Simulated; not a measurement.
Vertical ionisation energy (eV) of eight halogen compounds: PBE beside CAM-B3LYP, computed with an electronic-structure code for isolated molecules in the bases named; differences from unrounded values. The eight are the first of their class met in an unordered collection, after screening for sound electronic states; none was chosen by its value. Functionals give these values as differences of separate SCF runs (ΔSCF), EOM-CCSD as a root; each molecule has one DFT geometry for both levels.

```csv
molecule,basis,CAM-B3LYP,PBE,difference
"2-bromoprop-1-ene (C3H5Br), SMILES C=C(C)Br",def2-SVPD,9.50,9.22,-0.28
"(E)-2-chlorobut-2-ene (C4H7Cl), SMILES C/C=C(\C)Cl",def2-SVPD,9.10,8.84,-0.27
"C2H3BrF2, SMILES FC(F)CBr",def2-SVPD,11.10,10.59,-0.50
"C3HClF2, SMILES FC=C=C(F)Cl",def2-SVPD,10.39,…,…
"(Z)-1,3,3-trifluoroprop-1-ene (C₃H₃F₃), SMILES F/C=C\C(F)F",def2-SVPD,10.97,10.67,-0.31
"C3H3ClF2, SMILES F[C@@H]1[C@H](F)[C@H]1Cl",def2-SVPD,10.90,10.19,-0.71
"3-bromobuta-1,2-diene (C4H5Br), SMILES C(=C(C)Br)=C",def2-SVPD,9.21,…,…
"1-fluoro-1-methylcyclopropane (C₄H₇F), SMILES CC1(F)CC1",def2-SVPD,10.31,…,…
```

Fill in the missing entries. (The exact figures need the calculation; the answer reports its results.)


- 1-fluoro-1-methylcyclopropane (C₄H₇F), SMILES CC1(F)CC1, PBE: 9.86
- 1-fluoro-1-methylcyclopropane (C₄H₇F), SMILES CC1(F)CC1, difference: -0.45
- 3-bromobuta-1,2-diene (C4H5Br), SMILES C(=C(C)Br)=C, PBE: 8.86
- 3-bromobuta-1,2-diene (C4H5Br), SMILES C(=C(C)Br)=C, difference: -0.34
- C3HClF2, SMILES FC=C=C(F)Cl, PBE: 10.04
- C3HClF2, SMILES FC=C=C(F)Cl, difference: -0.34

PBE lies below CAM-B3LYP in 8 and above it in 0 of the eight; the mean signed difference is -0.40 and the largest -0.71 eV.
